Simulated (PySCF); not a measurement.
[La(MeCOO)]2+ relaxed at several levels

Computed with PySCF 2.14.0, def2-SVP on the ligands, density fitting, scalar-relativistic core potentials, no spin-orbit coupling, vacuum. Each row is relaxed at its own level from the same template. Distances are means of the shortest metal–ligand contacts, charges and spins Mulliken's; removal energies are rigid, with the ligand's formal charge and no counterpoise, so too large; for an anion taken off a cation in vacuum most of it is the attraction of opposite charges, and multiply charged cations can part far more cheaply with an electron moved from ligand to metal. lcecp potentials hold a fixed number of 4f electrons in the core, out of states, spins and gaps. Ligands: MeCOO acetate.

| level | basis on the metal | point group | M–MeCOO (Å) | charge on M (e) | HOMO–LUMO gap (eV) | removal of one MeCOO (eV) | strongest infrared band, degenerate modes summed (cm⁻¹) | unstable modes (below −25 cm⁻¹) |
| --- | --- | --- | --- | --- | --- | --- | --- | --- |
| BP86 | def2-SVP with ECP46 | Cs | 2.255 | 1.82 | 3.95 | 23.85 | 1454 | 0 |

(1) What does the calculation give for TPSS, lcecp-1-SVP with ECP46?

One start shape was tried for each, so a minimum needn't be the lowest isomer.

## Answers

(1) point group: Cs, M–MeCOO (Å): 2.248, charge on M (e): 1.92, removal of one MeCOO (eV): 23.75, unstable modes (below −25 cm⁻¹): not given.
```xyz
8

La    0.0170    0.0000   -0.6331
O     1.0911    0.0000    1.3418
O    -1.1038    0.0000    1.3226
C    -0.0151    0.0000    2.0570
C    -0.0251    0.0000    3.5240
H    -1.0521    0.0000    3.9151
H     0.5440   -0.8815    3.8852
H     0.5440    0.8815    3.8852
```

Cost: 7 timed runs behind this (inputs of 8 atoms) needed 0.1 s to 2.1 min of wall time each (median 25 s), on 2 threads of Arm Neoverse N1 or Arm Neoverse V2. The hosts were shared with other jobs.
